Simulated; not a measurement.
The mean radii <r> (bohr) of the occupied orbitals of an atom or ion are listed with their occupations. Calculated with a radial shooting solver on a logarithmic mesh with Libxc functionals: Dirac Kohn-Sham, PBE, spin-unpolarised, spherical densities, point nucleus.

| orbital | occ. | <r> |
|---|---|---|
| 1s1/2 | 2 | 0.01479 |
| 2s1/2 | 2 | 0.06143 |
| 2p1/2 | 2 | 0.05009 |
| 2p3/2 | 4 | 0.05965 |
| 3s1/2 | 2 | 0.1596 |
| 3p1/2 | 2 | 0.1504 |
| 3p3/2 | 4 | 0.1677 |
| 3d3/2 | 4 | 0.1450 |
| 3d5/2 | 6 | 0.1502 |
| 4s1/2 | 2 | 0.3481 |
| 4p1/2 | 2 | 0.3474 |
| 4p3/2 | 4 | 0.3816 |
| 4d3/2 | 4 | 0.3799 |
| 4d5/2 | 6 | 0.3902 |
| 4f5/2 | 6 | 0.3815 |
| 4f7/2 | 8 | 0.3865 |
| 5s1/2 | 2 | 0.6950 |
| 5p1/2 | 2 | 0.7154 |

Name the element and its charge. Open shells, if any, fill j = l - 1/2 first.

Answer. Z = 87, francium, charge +23: Fr23+ in [Kr] 4d10 4f14 5s2 5p2. The 1s radius gives Z: for a bare nucleus <r> = (2 gamma + 1)/(2Z) with gamma = sqrt(1 - (Z/c)^2), 0.01463 bohr for Z = 87, and screening makes it slightly larger (0.01479 here). The occupations add up to 64, and the charge is Z minus that.

The run behind this took 6 s on one thread of Arm Neoverse N1. The host was shared with other jobs.
